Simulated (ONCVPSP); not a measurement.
## Pseudopotential generation for Gd: ONCV, LDA (Perdew-Zunger), scalar-relativistic.

Gd (Z = 64), optimised norm-conserving Vanderbilt (ONCV), made with ONCVPSP 4.0.1 (LDA (Perdew-Zunger), scalar-relativistic). Core [Xe], reference 4f7 5d1 6s1.75 (charge +0.25). Waves: 6s: rc 3.50 bohr, ncon 5, nbas 9, qcut 1.7 1/bohr, 2 projectors, debl 3.1 Ha; p scattering state at 0.14 Ha: rc 3.75 bohr, ncon 3, nbas 6, qcut 2 1/bohr, 2 projectors, debl 1.7 Ha; 5d: rc 3.30 bohr, ncon 4, nbas 9, qcut 4.1 1/bohr, 2 projectors, debl 1.9 Ha; 4f: rc 1.40 bohr, ncon 3, nbas 8, qcut 10.9 1/bohr, 3 projectors, debl 3.7 Ha. Local part: polynomial inside 1.15 bohr (lpopt 5, dvloc0 0 Ha). Core correction: Teter function, fcfact 3.75, rcfact 1.25.

In the p channel the program set the typed energies aside and used 0.050, 1.750 Ha.

All-electron outer shells of the reference configuration (LDA (Perdew-Zunger), scalar-relativistic, ld1.x):

```
shell  level (eV)  outermost node (bohr)  outermost maximum (bohr)
   5p      -28.85                   0.70                      1.35
   4f      -10.39                      –                      0.56
   6s       -5.53                   1.60                      3.29
   5d       -4.08                   0.79                      1.97
```

Does the generator finish with these settings?

Yes, a potential is produced and its reference levels are reproduced.

Estimate the cutoffs (Ha) at which the residual kinetic energy of the hardest occupied pseudo-wave falls to 1 and 0.1 mHa per electron.

54 Ha and 68 Ha.

Does the potential have ghost states?

Ghosts flagged at negative energy: s at -161.1 eV, p at -92.2 eV (a further GHOST(-) flag falls on a real empty level of the atom); GHOST(+) flagged for s at 54.1 eV, p at 58.3 eV. A true bound ghost makes a file unfit for plane-wave use.

Which valence shell sets the plane-wave cutoff?

4f: 54 Ha for 1 mHa per electron, against 6 Ha for 5d.

Its largest configuration-test error is +1.0 meV (4f7 5d1 6s0). 1 of 4 tests not solved or not reliable. Not counted: 4f7 5d0 6s2 6p1 (all-electron energy unsafe for a near-neutral lanthanide with less than one 5d electron, printed error +1.3 meV).

The ONCVPSP run behind this needed 5.3 s on one thread (processor not recorded).
